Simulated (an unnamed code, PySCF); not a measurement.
Pulling on the O2–H3 bond in H2O2Sn (SMILES [OH][Sn][OH]) (multiplicity 1 held, fragments rigid). Energies count from the point at 0.966 Å.
Geometry at that point (charge 0, multiplicity 1):
```csv
atom,x (Å),y (Å),z (Å)
Sn,-0.0345,-0.0077,0.3736
O,0.5521,1.4446,-0.8426
H,0.5427,1.1769,-1.7709
O,-0.3244,-1.2738,-1.1536
H,-0.6369,-2.1588,-0.9385
```

R- and RO- levels are restricted; in cc, def2 and unpolarised 6-31G sets they are followed outwards from rest. Unrestricted levels (U-) break spin symmetry where that is lower. Active spaces are followed from a long bond inwards. Curves can end on different states.

Cores are frozen in the correlated methods. Filled d and f shells under p-block atoms count as core. Rows in LANL2DZ carry no dispersion term and start afresh at each structure. LANL2DZ brings its own core potentials from Na on.

Run with the unnamed code (Gaussian basis) for Hartree–Fock, density functionals and correlated methods; PySCF for LANL2DZ rows. Values without a source in brackets are computed. In def2 rows elements past Kr take small-core potentials, without spin–orbit coupling.

| level | energy at R = 3.092 Å (kcal/mol) |
|---|---|
| U-HF/LANL2DZ | 84.14 |
| U-PBE/def2-TZVPP | 118.28 |
| U-B3LYP/def2-TZVPP | 119.91 |
| U-wB97X-V/def2-TZVPP | 121.83 |
| R-MP2/def2-TZVPP | 144.08 |
| R-SCS-MP2/def2-TZVPP | … |
| R-CCSD(T)/def2-TZVPP | 111.50 |
| CASSCF(4,3)/def2-TZVPP | … |
| FIC-MRCISD+Q on CASSCF(4,3)/def2-TZVPP | 121.72 |

This far out, coupled cluster on a closed-shell reference breaks down and its curve can turn over, so the R-CCSD(T) value (111.50 kcal/mol, against 121.72 from FIC-MRCISD+Q) reflects a failure of the method and is not the bond's true energy.

Question: What belongs in the gaps?

Answer: 
- R-SCS-MP2/def2-TZVPP, energy at R = 3.092 Å (kcal/mol): 136.79
- CASSCF(4,3)/def2-TZVPP, energy at R = 3.092 Å (kcal/mol): 104.33

Doubts at one or more of the structures used: a spin-contaminated determinant (U-HF/LANL2DZ, U-PBE/def2-TZVPP, U-B3LYP/def2-TZVPP, U-wB97X-V/def2-TZVPP); a restricted determinant that unrestricted orbitals would lower (R-MP2/def2-TZVPP, R-SCS-MP2/def2-TZVPP, R-CCSD(T)/def2-TZVPP); other coupled-cluster roots lie near (R-CCSD(T)/def2-TZVPP); T1 above 0.05 (R-CCSD(T)/def2-TZVPP); active orbitals that take no part (CASSCF(4,3)/def2-TZVPP, FIC-MRCISD+Q on CASSCF(4,3)/def2-TZVPP).

The unnamed code is a first-principles code.
